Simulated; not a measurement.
The numbers below are computed, except where a source is named.
All-electron atom: Al XI in [He] 2s1. Code: a radial shooting solver on a logarithmic mesh with Libxc functionals. Model: scalar-relativistic Kohn-Sham, PBEsol, spin-polarised, spherical densities, finite nucleus; open shells are filled with parallel spins first; Fermi nuclear charge, rms radius 3.061 fm.

Normalised radial functions P(r) = r R(r), r in bohr:

```
   r/bohr * 1s up (the largest magnitude, 2.6, reaches the edge; | marks zero)
 0.005348 |         *
 0.006637 |           *
 0.008303 |              *
  0.01031 |                 *
  0.01279 |                    *
    0.016 |                        *
  0.01986 |                             *
  0.02465 |                                  *
  0.03083 |                                       *
  0.03827 |                                            *
   0.0475 |                                                 *
  0.05942 |                                                    *
  0.07375 |                                                      *
  0.09153 |                                                     *
   0.1145 |                                                  *
   0.1421 |                                            *
   0.1764 |                                   *
   0.2207 |                         *
   0.2739 |                *
   0.3399 |        *
   0.4252 |   *
   0.5278 |*
    0.655 *
   0.8195 *
    1.017 *
    1.262 *
    1.579 *
     1.96 *
    2.432 *
    3.043 *
    3.777 *
```

1s up: eigenvalue -1939.8 eV, 0 radial nodes, <r> = 0.119 bohr, 90 % of the charge inside 0.213 bohr.

Run time: the calculation behind this took 0.08 s (wall time) on one thread (processor not recorded).
